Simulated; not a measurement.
`[CH3][AlH][C](=O)S`. Charge 0, multiplicity 1. Geometry: relaxed with PBE0-D4/def2-TZVP. It is one conformer, not always the lowest.

```xyz
10

C    -0.437   -1.288    0.793
Al    0.807    0.201    0.618
C     0.548    1.517   -0.896
O     1.272    2.461   -1.065
S    -0.836    1.260   -2.047
H    -0.196   -1.923    1.649
H    -0.430   -1.921   -0.101
H    -1.466   -0.936    0.921
H     2.033    0.480    1.577
H    -1.295    0.148   -1.450
```

(1) What is the dipole moment at B3LYP/def2-TZVPP? (Best estimate.)

(2) And with PBE, r2SCAN, ωB97M-V? (An estimate is asked.)

(3) Give the Mulliken charges with B3LYP, PBE, r2SCAN in def2-TZVPP. (Best estimate.)

Answers

(1) The program gave: 3.64 D, with components (-1.28, -3.02, 1.59) D in this frame, pointing from negative to positive charge.

(2) Computed: PBE 3.47 D, r2SCAN 3.63 D, ωB97M-V 3.69 D.

(3) Computed: 
```
atom  B3LYP    PBE  r2SCAN
  C1  -0.45  -0.44   -0.40
 Al2   0.48   0.40    0.54
  C3   0.05   0.04    0.06
  O4  -0.25  -0.21   -0.28
  S5  -0.10  -0.11   -0.11
  H6   0.11   0.11    0.08
  H7   0.10   0.10    0.07
  H8   0.10   0.10    0.07
  H9  -0.12  -0.10   -0.14
 H10   0.10   0.11    0.10
```

B3LYP here is the variant with VWN-RPA as its local correlation; programs differ in this.

Wall-clock times of runs on this molecule (10 atoms): PBE0-D4/def2-TZVPP single point, 3.1 s; wB97M-V/def2-TZVPP single point, 12 s; PBE0-D4/def2-TZVP relaxation, 93 s. They ran on 4 threads of Arm Neoverse V1. The hosts were shared with other jobs. The program was a development build.
